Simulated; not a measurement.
Correlation energies from several functionals, in hartree. Species: Nd57+ [He] 2s1; Mc [Rn] 5f14 6d10 7s2 7p3; Mn [Ar] 3d5 4s2. Method: non-relativistic Kohn-Sham, PBE, spin-polarised, spherical densities, point nucleus; computed with a radial shooting solver on a logarithmic mesh with Libxc functionals. Every spin shell is full or empty, so the densities are truly spherical. Functionals are evaluated on that one density, not self-consistently.

functional      Nd57+       Mc       Mn
PW92         -0.37921  -12.518  -2.0527
VWN5         -0.37982  -12.566  -2.0627
PZ           -0.37991  -12.535  -2.0420
Wigner       -0.11978  -6.1785  -1.2141
Chachiyo     -0.37649  -12.395  -2.0124
PBE         -0.058782  -7.6186  -1.0422
LYP         -0.095906  -6.3906  -1.0853
P86          -0.29834  -8.5161  -1.1917
PW91        -0.094713  -8.1368  -1.1376
AM05         -0.33208  -11.885  -1.8799
OP (B88)    -0.091666  -6.3060  -1.0370
TPSS        -0.057347  -7.6107  -1.0469
revTPSS     -0.059140  -7.6634  -1.0688
r2SCAN      -0.063431  -7.6711  -1.0664
B95          -0.13433  -9.5406  -1.2340

Run times: 3 timed runs behind this took 0.11 to 0.56 s of wall time each, on one thread (processor not recorded).
